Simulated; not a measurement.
CH7AsSi (`C[AsH][SiH3]`). Charge 0, multiplicity 1.

```xyz
10

C     0.8464   -0.5022   -1.2990
As   -0.4888   -1.2393   -0.0359
Si   -0.9420    0.7976    1.0673
H     1.3593   -1.3344   -1.7809
H     1.5753    0.1413   -0.8092
H     0.3151    0.0665   -2.0626
H     0.5121   -1.6579    1.0358
H    -1.7390    1.6592    0.1528
H     0.3005    1.5302    1.4362
H    -1.7389    0.5389    2.2954
```

Task: List the harmonic frequencies (cm⁻¹, unscaled) at PBE0-D4/def2-TZVP. (Best estimate.)

Result: Computed: 107, 138, 151, 361, 446, 541, 578, 657, 706, 859, 886, 932, 942, 947, 1280, 1460, 1465, 2192, 2207, 2221, 2229, 3068, 3160, 3170.

Task: Is this a minimum?

Result: Yes, all 24 modes are real.

Task: Give the ideal-gas thermochemistry at 298.15 K and 1 bar (rigid rotor, harmonic oscillator; point group C1, symmetry number 1).

Result: Zero-point energy 183.6 kJ/mol; H(298) − E = 202.8 kJ/mol; entropy 332.4 J/(mol·K), of which translation 168.8, rotation 108.4, vibration 55.1; G(298) − E = 103.7 kJ/mol.

Task: And at 400, 500, 600, 800 and 1000 K?

Result: 
```json
{"T (K)": "400", "H − E (kJ/mol)": "213.8", "S (J/mol/K)": "363.9", "G − E (kJ/mol)": "68.3"}
{"T (K)": "500", "H − E (kJ/mol)": "226.3", "S (J/mol/K)": "391.8", "G − E (kJ/mol)": "30.5"}
{"T (K)": "600", "H − E (kJ/mol)": "240.2", "S (J/mol/K)": "417.1", "G − E (kJ/mol)": "-10.0"}
{"T (K)": "800", "H − E (kJ/mol)": "271.4", "S (J/mol/K)": "461.8", "G − E (kJ/mol)": "-98.0"}
{"T (K)": "1000", "H − E (kJ/mol)": "306.1", "S (J/mol/K)": "500.4", "G − E (kJ/mol)": "-194.3"}
```

Wall times of runs on this molecule (10 atoms): PBE0-D4/def2-TZVP relaxation, 11 s; PBE0-D4/def2-TZVP vibrational analysis, 80 s. They ran on 4 threads of Arm Neoverse V2. The hosts were shared, so the times are rough. The program was a development build.
